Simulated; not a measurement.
Input:

Input:
```yaml
crystal:
  periodic: [false, false, false]
  atoms:
    - {symbol: B, position_ang: [-0.00000000, -0.00000000, -0.73649529]}
    - {symbol: N, position_ang: [0.00000000, 0.00000000, 0.52606806]}
basis:
  gaussian:
    orbitals: def2-TZVPD
hamiltonian:
  xc: {name: CAM-B3LYP}
total_charge: 1
magnetization: {spin_polarized: true, initial_magnetization: 1}
```

Problem. Which total energy does the run end on?

Solution. -78.94556 Eh (CAM-B3LYP/def2-TZVPD). The basis has 74 functions. This is the doublet of BN+ that the input sets, not the ion's ground state, which is a quartet.

The determinant is spin-contaminated: <S^2> is 1.60 against 0.75 for a pure state.
